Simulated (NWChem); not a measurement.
|  | SMILES | formula | geometry optimised at |
|---|---|---|---|
| A | O[Si](O)(O)I | SiH3O3I | PBE0/def2-SVP |
| B | O[SiH](O)O | SiH4O3 | PBE0/def2-SVP |
| C | C[O][Sn][SH] | CH4OSSn, singlet | PBE0/def2-SVP |
| D | [Cl][Cd][Cl] | CdCl2 | PBE0/def2-SVP |

Rank by lowest singlet excitation energy, lowest first, as NWChem gives it at B3LYP/def2-SVPD, TDA; def2 core potentials past Kr. Flexible species stand in one conformer each, which need not be the lowest.

C (3.95 eV), D (4.90 eV), A (5.81 eV), B (7.73 eV)
